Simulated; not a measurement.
Program: an electronic-structure code. Geometries: PBE0-D4/def2-TZVP. ΔE: electronic, gas phase. CCSD(T)/CBS adds triple-zeta CCSD(T) − MP2 to the extrapolated MP2 energy (def2 sets, frozen cores). DFT in def2-TZVPP. Each species was taken in one conformer, which may not be the lowest.

`[CH3][Al]([SiH3])[CH2]O` + `[AlH2][BH]Cl` → `[CH3][Al]([SiH3])[Cl]` + `OC[BH][AlH2]`  (redistribution)

Is it downhill or uphill in electronic energy at CCSD(T)/CBS, and by how much? (Best estimate.)

Computed: Downhill: ΔE = -96.6 kJ/mol.

What do these levels give: PBE, PBE0, HF/def2-TZVPP, SCS-MP2/def2-TZVPP, MP2/def2-QZVPP, SCS-MP2/def2-QZVPP? (An estimate is asked.)

The calculation gave: PBE -92.8, PBE0 -98.0, HF/def2-TZVPP -110.9, SCS-MP2/def2-TZVPP -96.2, MP2/def2-QZVPP -97.5, SCS-MP2/def2-QZVPP -97.4 kJ/mol.

Largest T1 diagnostic among the species: 0.013.

In def2-TZVPP, CCSD(T) changes the Hartree–Fock value by +16.2 kJ/mol (the triples alone add +3.0 kJ/mol) and MP2 changes it by +14.5 kJ/mol. From PBE to PBE0 (25 % exact exchange), in def2-TZVPP and without D4, ΔE moves by −5.2 kJ/mol.

Wall times of runs on species here (6 to 14 atoms): PBE0-D4/def2-TZVPP single point (4 runs), 1.9 to 3.7 s each on 2 to 4 threads; PBE0-D4/def2-TZVP vibrational analysis (3 runs), 46 s to 2.5 min each on 2 threads. They ran on Arm Neoverse V1 or Arm Neoverse V2 (where recorded). Some hosts were shared, and the program was a development build.
